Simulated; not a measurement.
Starting geometry of a relaxation: C2H9NSi (intended: SMILES CNC[SiH3]), positions of C1 and Si4 exchanged.

```xyz
13

C     -1.5637    -0.5292    -0.4909
N      1.1946    -0.2220    -0.0831
C      0.0135    -0.8976     0.4736
Si     1.2457     1.1917     0.2978
H      2.1793     1.6428    -0.0989
H      1.2593     1.2966     1.4039
H      0.3833     1.7511    -0.1228
H      1.1828    -0.2912    -1.1277
H      0.1813    -1.9936     0.4273
H     -0.1331    -0.6315     1.5430
H     -2.6596    -1.3495     0.0453
H     -1.3605    -0.8576    -1.9096
H     -1.9229     0.8900    -0.3579
```
Charge 0, spin multiplicity 1.

Problem. Describe the outcome of relaxing it with B3LYP (VWN5)/def2-TZVP, restricted as run.

Solution. After 18 energy evaluations the energy has fallen by 317.9 kcal/mol and it settles, with no atom changing partner, into the isomer that the exchange sets up, SMILES CCN[SiH3]. Against the start: Newly counted as bonds: C1–C3 (1.89 → 1.53 Å), C1–H11 (1.47 → 1.09 Å), C1–H12 (1.47 → 1.09 Å), C1–H13 (1.47 → 1.09 Å). The end point (C1): minimum.

Final geometry:
Distances (Å): C1–C3 1.529, C1–H11 1.093, C1–H12 1.093, C1–H13 1.092, N2–C3 1.458, N2–Si4 1.719, N2–H8 1.009, C3–H9 1.096, C3–H10 1.094, Si4–H5 1.482, Si4–H6 1.485, Si4–H7 1.491; angles (°): C3–C1–H11 110.9, C3–C1–H12 110.8, C3–C1–H13 111.0, H11–C1–H12 107.8, H11–C1–H13 108.3, H12–C1–H13 107.9, C3–N2–Si4 125.7, C3–N2–H8 113.7, Si4–N2–H8 118.2, C1–C3–N2 114.3, C1–C3–H9 109.4, C1–C3–H10 109.5, N2–C3–H9 109.5, N2–C3–H10 107.9, H9–C3–H10 105.9, N2–Si4–H5 107.0, N2–Si4–H6 109.7, N2–Si4–H7 115.3, H5–Si4–H6 110.6, H5–Si4–H7 108.0, H6–Si4–H7 106.3.

The intended structure (SMILES CNC[SiH3]) lies 23.4 kcal/mol higher at this level. Bonds are judged by distance (1.2 times the sum of covalent radii, 1.32 for bridging hydrogen, 1.5 where pieces are held stiffly; atoms across a flat four-ring of two O, N, S or halogen bridges, and doubly bridged s-block atoms, are not joined).

The first relaxation and Hessian took around 13 core-minutes (rough).
